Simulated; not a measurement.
Initial-state core-level shifts of the californium ion Cf+ when its valence configuration changes from [Rn] 5f10 7s1. Method: scalar-relativistic Kohn-Sham, LDA (Slater exchange, Perdew-Wang correlation), spin-polarised, spherical densities, finite nucleus; open shells are filled with parallel spins first (spin-orbit coupling, left out, can overturn this in heavy ions); Fermi nuclear charge, rms radius 5.84 fm (estimated from 0.836 A^(1/3) + 0.57 fm); computed with a radial shooting solver on a logarithmic mesh with Libxc functionals. Shifts are changes of the shell-averaged eigenvalues in eV (positive: less bound); the change of the density at the nucleus, which sets a Mossbauer isomer shift, is in e/bohr^3, on a base of 1.144e+07.

| valence | 2s | 3d | 4p | 5s | density at nucleus |
|---|---|---|---|---|---|
| 5f11 | +5.389 | +5.592 | +5.586 | +5.578 | -379 |
| 5f9 6d1 7s1 | -5.097 | -5.387 | -5.356 | -5.278 | +160 |
| 5f9.5 6d0.5 7s1 | -2.507 | -2.643 | -2.631 | -2.599 | +77 |
| 5f9.5 7s1 7p0.5 | -3.948 | -4.069 | -4.057 | -4.033 | +89 |
| 5f9 7s1 7p1 | -8.100 | -8.359 | -8.325 | -8.257 | +191 |
| 5f9 7s2 | -6.591 | -6.854 | -6.816 | -6.751 | +496 |
| 5f10 6d1 | +0.991 | +0.974 | +0.971 | +0.986 | -283 |
| 5f9 7s1.5 7p0.5 | -7.380 | -7.641 | -7.605 | -7.538 | +348 |
| 5f9.5 6d1 7s0.5 | -1.930 | -2.076 | -2.066 | -2.027 | -78 |

Run times: 10 timed runs behind this took 0.36 to 0.41 s of wall time each (median 0.39 s), on one thread (processor not recorded).
